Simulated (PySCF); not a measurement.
H6BP, triplet, at the geometry of the source list (a higher spin typed on purpose: for a closed-shell molecule this is an excited state); CAMB3LYP/def2-SVP in PySCF.

Input for PySCF:
```python
from pyscf import gto, scf, dft

mol = gto.M(
    atom='''
B     0.366900    0.855500    0.592500
H     1.485500    0.566000    0.882400
H     0.288000    1.789500   -0.142700
H    -0.370500    0.916100    1.526200
P    -0.266100   -0.620400   -0.429700
H     0.356400   -0.976100   -1.619000
H    -1.563300   -0.633400   -0.925200
H    -0.296900   -1.897200    0.115600
''',
    basis='def2-svp',
    charge=0,
    spin=2,
    verbose=4,
)

mf = dft.UKS(mol)
mf.xc = 'camb3lyp'
mf.kernel()
```

Problem. Predict the main parts of the log of this PySCF run.

Solution. 
```
PySCF version 2.14.0

[INPUT] verbose = 4
[INPUT] num. atoms = 8
[INPUT] num. electrons = 26
[INPUT] charge = 0
[INPUT] spin (= nelec alpha-beta = 2S) = 2
[INPUT] symmetry False subgroup None
[INPUT] Mole.unit = angstrom
[INPUT] Symbol           X                Y                Z      unit          X                Y                Z       unit  Magmom
[...]
nuclear repulsion = 59.9868669422835
number of shells = 32
number of NR pGTOs = 102
number of NR cGTOs = 62
basis = def2-svp
ecp = {}

******** <class 'pyscf.dft.uks.UKS'> ********
method = UKS
initial guess = minao
damping factor = 0
level_shift factor = 0
DIIS = <class 'pyscf.scf.diis.CDIIS'>
diis_start_cycle = 1
diis_space = 8
diis_damp = 0
SCF conv_tol = 1e-09
SCF conv_tol_grad = None
SCF max_cycles = 50
direct_scf = True
direct_scf_tol = 1e-13
number electrons alpha = 14  beta = 12
XC library pyscf.dft.libxc version 7.1.2
    S. Lehtola, C. Steigemann, M. J. T. Oliveira, and M. A. L. Marques,  SoftwareX 7, 1–5 (2018)
XC functionals = camb3lyp
    T. Yanai, D. P. Tew, and N. C. Handy,  Chem. Phys. Lett. 393, 51 (2004)
radial grids:
    Treutler-Ahlrichs [JCP 102, 346 (1995); DOI:10.1063/1.469408] (M4) radial grids

becke partition: Becke, JCP 88, 2547 (1988); DOI:10.1063/1.454033
pruning grids: <function nwchem_prune>
grids dens level: 3
symmetrized grids: False
atomic radii adjust function: <function treutler_atomic_radii_adjust>
small_rho_cutoff = 0
Set gradient conv threshold to 3.16228e-05
tot grids = 92080
init E= -369.569736104069

cycle= 1 E= -369.309489708856  delta_E= 0.26  |g|= 0.113  |ddm|= 3.35

cycle= 2 E= -369.321105411072  delta_E= -0.0116  |g|= 0.0454  |ddm|= 0.366

cycle= 3 E= -369.322818130381  delta_E= -0.00171  |g|= 0.0197  |ddm|= 0.131

cycle= 4 E= -369.323420828269  delta_E= -0.000603  |g|= 0.0103  |ddm|= 0.0975

cycle= 5 E= -369.323598218019  delta_E= -0.000177  |g|= 0.00441  |ddm|= 0.071

cycle= 6 E= -369.323731498679  delta_E= -0.000133  |g|= 0.00325  |ddm|= 0.0999

cycle= 7 E= -369.323823885969  delta_E= -9.24e-05  |g|= 0.00233  |ddm|= 0.0922

cycle= 8 E= -369.323886438208  delta_E= -6.26e-05  |g|= 0.00232  |ddm|= 0.0619

cycle= 9 E= -369.323894894798  delta_E= -8.46e-06  |g|= 0.00234  |ddm|= 0.00661

cycle= 10 E= -369.323719849621  delta_E= 0.000175  |g|= 0.00179  |ddm|= 0.131

cycle= 11 E= -369.323626217564  delta_E= 9.36e-05  |g|= 0.00136  |ddm|= 0.108

cycle= 12 E= -369.323601493463  delta_E= 2.47e-05  |g|= 0.000948  |ddm|= 0.0587

[...]

cycle= 22 E= -369.323682972193  delta_E= -2.45e-05  |g|= 0.000324  |ddm|= 0.163

cycle= 23 E= -369.32368324773  delta_E= -2.76e-07  |g|= 0.00023  |ddm|= 0.00384

cycle= 24 E= -369.323707258381  delta_E= -2.4e-05  |g|= 0.0015  |ddm|= 0.263

cycle= 25 E= -369.323710033752  delta_E= -2.78e-06  |g|= 0.00138  |ddm|= 0.0333

cycle= 26 E= -369.323710745472  delta_E= -7.12e-07  |g|= 0.00119  |ddm|= 0.00219

cycle= 27 E= -369.323713936974  delta_E= -3.19e-06  |g|= 0.00136  |ddm|= 0.0579

cycle= 28 E= -369.323713543264  delta_E= 3.94e-07  |g|= 0.000879  |ddm|= 0.0294

cycle= 29 E= -369.323711819745  delta_E= 1.72e-06  |g|= 0.000144  |ddm|= 0.045

cycle= 30 E= -369.323713386289  delta_E= -1.57e-06  |g|= 0.00013  |ddm|= 0.0235

cycle= 31 E= -369.323715467605  delta_E= -2.08e-06  |g|= 0.000167  |ddm|= 0.0322

cycle= 32 E= -369.323714015927  delta_E= 1.45e-06  |g|= 0.000136  |ddm|= 0.026

cycle= 33 E= -369.32371424667  delta_E= -2.31e-07  |g|= 0.000132  |ddm|= 0.00356

cycle= 34 E= -369.323713051509  delta_E= 1.2e-06  |g|= 0.000132  |ddm|= 0.0177

cycle= 35 E= -369.32371623462  delta_E= -3.18e-06  |g|= 0.000119  |ddm|= 0.0514

cycle= 36 E= -369.32372230809  delta_E= -6.07e-06  |g|= 0.000312  |ddm|= 0.13

cycle= 37 E= -369.323722693238  delta_E= -3.85e-07  |g|= 8.32e-05  |ddm|= 0.0137

cycle= 38 E= -369.323724032476  delta_E= -1.34e-06  |g|= 7.48e-05  |ddm|= 0.037

cycle= 39 E= -369.323724778224  delta_E= -7.46e-07  |g|= 0.000106  |ddm|= 0.0202

cycle= 40 E= -369.323725108033  delta_E= -3.3e-07  |g|= 9.04e-05  |ddm|= 0.00967

cycle= 41 E= -369.323725252452  delta_E= -1.44e-07  |g|= 9.31e-05  |ddm|= 0.00387

cycle= 42 E= -369.323725056754  delta_E= 1.96e-07  |g|= 0.000114  |ddm|= 0.00256

cycle= 43 E= -369.323724811983  delta_E= 2.45e-07  |g|= 6.19e-05  |ddm|= 0.00731

cycle= 44 E= -369.323724697007  delta_E= 1.15e-07  |g|= 5.65e-05  |ddm|= 0.00424

cycle= 45 E= -369.323724974391  delta_E= -2.77e-07  |g|= 5.32e-05  |ddm|= 0.00888

cycle= 46 E= -369.323724859142  delta_E= 1.15e-07  |g|= 4.75e-05  |ddm|= 0.00489

cycle= 47 E= -369.323725532376  delta_E= -6.73e-07  |g|= 4.42e-05  |ddm|= 0.0231

cycle= 48 E= -369.3237265089  delta_E= -9.77e-07  |g|= 4.89e-05  |ddm|= 0.0387

cycle= 49 E= -369.323727659283  delta_E= -1.15e-06  |g|= 0.000103  |ddm|= 0.0564

cycle= 50 E= -369.323728077546  delta_E= -4.18e-07  |g|= 3.01e-05  |ddm|= 0.0251
SCF not converged.
SCF energy = -369.323728077546 after 50 cycles  <S^2> = 2.0134393  2S+1 = 3.0089462
```

The run did not converge; its last values are not results.
